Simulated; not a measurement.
Species: Re IV. Configuration: [Xe] 4f14 5d3.5 6d0.5 (fractional occupations, a model configuration).

All-electron calculation, Dirac Kohn-Sham, PBE, spin-unpolarised, spherical densities, finite nucleus; open shells fill j = l - 1/2 first; Fermi nuclear charge, rms radius 5.3698 fm. Program: a radial shooting solver on a logarithmic mesh with Libxc functionals.

Energy parts (eV):
| part | energy |
|---|---|
| total | -454776.36 |
| kinetic | 514029.46 |
| electron-nucleus | -1135146.79 |
| Hartree | 175372.06 |
| exchange-correlation | -9031.09 |

Orbitals (lengths in bohr, moments of r in powers of bohr; r(max) is where P^2 peaks):
orbital  occ.  eigenvalue (eV)   <1/r>   r(max)  small-component weight
1s1/2       2        -71565.44   88.71  0.01124                8.02e-02
2s1/2       2        -12427.45   21.63  0.06473                1.82e-02
2p1/2       2        -11895.27   21.60  0.04802                1.83e-02
2p3/2       4        -10455.66   18.04  0.05496                1.65e-02
3s1/2       2        -2902.453   7.942   0.1822                6.01e-03
3p1/2       2        -2664.309   7.858   0.1705                5.96e-03
3p3/2       4        -2351.672   6.936   0.1847                5.43e-03
3d3/2       4        -1950.810   6.831   0.1445                5.32e-03
3d5/2       6        -1882.942   6.614   0.1485                5.17e-03
4s1/2       2        -631.8592   3.342   0.4131                1.99e-03
4p1/2       2        -532.3898   3.232   0.4125                1.90e-03
4p3/2       4        -459.4587   2.911   0.4423                1.70e-03
4d3/2       4        -295.9507   2.699   0.4382                1.50e-03
4d5/2       6        -282.4740   2.622   0.4475                1.45e-03
5s1/2       2        -117.8723   1.310   0.9380                4.59e-04
5p1/2       2         -87.6084   1.185    1.002                3.84e-04
4f5/2       6         -76.6879   2.182   0.4144                1.05e-03
5p3/2       4         -76.3992   1.075    1.083                3.31e-04
4f7/2       8         -74.1725   2.150   0.4193                1.03e-03
5d3/2     3.5         -36.3050  0.7931    1.345                1.85e-04
5d5/2       0         -35.1519  0.7706    1.380                1.76e-04
6d3/2     0.5         -14.0071  0.3012    3.993                3.74e-05
6d5/2       0         -13.8132  0.2972    4.062                3.67e-05

The highest occupied level is 6d3/2 at -14.007 eV. The configuration is held as typed, so some empty levels lie below it. The density falls to 0.001 e/bohr^3 at r = 3.92 bohr. Summed over all electrons, <r^2> = 44.38 bohr^2, which gives a Langevin (diamagnetic) susceptibility term of -35.2 x 10^-6 cm^3/mol.

Run time: the calculation behind this took 0.24 s of wall time on one thread (processor not recorded).
